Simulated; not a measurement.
Reactions of `BN(C=C)[SiH2][SiH3]`.

Program: an electronic-structure code. Geometries: PBE0-D4/def2-TZVP. ΔE: electronic, gas phase. CCSD(T)/CBS adds triple-zeta CCSD(T) − MP2 to the extrapolated MP2 energy (def2 sets, frozen cores). This one scheme is used for every species. DFT in def2-TZVPP. Elements past krypton have def2 core potentials. For Ge, I, Se outer-core shells are correlated without core-valence functions, which leaves a few kJ/mol of doubt a bond. Scalar relativity is left out up to krypton. One conformer a species, not always the lowest.

```
                                                                             reaction  CCSD(T)/CBS(def2) (eV)
 `BN(C=C)[SiH2][SiH3]` + `O[SiH2][SiH2]O` → `O[SiH2][SiH](O)[SiH3]` + `BN([SiH3])C=C`                   -0.02
           `BN(C=C)[SiH2][SiH3]` + `F[SiH](F)F` → `C=C[Si](F)(F)F` + `BN[SiH2][SiH3]`                   -0.53
                         `BN(C=C)[SiH2][SiH3]` + H₂Se → `[SiH3][SiH2][SeH]` + `BNC=C`                   -0.36
                        `BN(C=C)[SiH2][SiH3]` + `O=CO` → `O=CO[SiH2][SiH3]` + `BNC=C`                       ?
              `BN(C=C)[SiH2][SiH3]` + `OB[SiH3]` → `[SiH3]BO[SiH3]` + `BN([SiH3])C=C`                       ?
                               `BN(C=C)[SiH2][SiH3]` + HI → `[SiH3][SiH2]I` + `BNC=C`                       ?
       `BN(C=C)[SiH2][SiH3]` + `[OH][Ge][Cl]` → `[SiH3][O][Ge][Cl]` + `BN([SiH3])C=C`                   -1.02
        `BN(C=C)[SiH2][SiH3]` + `N[SiH](O)Cl` → `N[SiH](Cl)O[SiH3]` + `BN([SiH3])C=C`                   -1.08
`BN(C=C)[SiH2][SiH3]` + `C=[C](C)[AlH2]` → `C/[C]([AlH2])=C\[SiH3]` + `BN([SiH3])C=C`                    0.04
 `BN(C=C)[SiH2][SiH3]` + `[CH2]1[NH][AlH]1` → `[SiH3][SiH2][N]1[CH2][AlH]1` + `BNC=C`                   -0.40
```

(1) Fill in the missing values. (An estimate is asked.)

Largest T1 diagnostic: 0.016, for `O=CO`.

Answers

(1) Computed: `BN(C=C)[SiH2][SiH3]` + `O=CO` → `O=CO[SiH2][SiH3]` + `BNC=C`: -0.49 eV; `BN(C=C)[SiH2][SiH3]` + `OB[SiH3]` → `[SiH3]BO[SiH3]` + `BN([SiH3])C=C`: -0.86 eV; `BN(C=C)[SiH2][SiH3]` + HI → `[SiH3][SiH2]I` + `BNC=C`: -0.63 eV.

Wall times of runs on species here (2 to 16 atoms): PBE0-D4/def2-TZVPP single point (24 runs), 0.35 to 12 s each on 2 to 4 threads, plus one NVIDIA H100 GPU for 3 of the runs; PBE0-D4/def2-TZVP vibrational analysis (21 runs), 3.6 s to 3.1 min each on 2 to 4 threads, plus one NVIDIA H100 GPU for 3 of the runs. They ran on various AMD EPYC, Arm Neoverse and Intel Xeon processors (where recorded). Some hosts and some GPUs were shared, so the times are rough. The program was a development build.
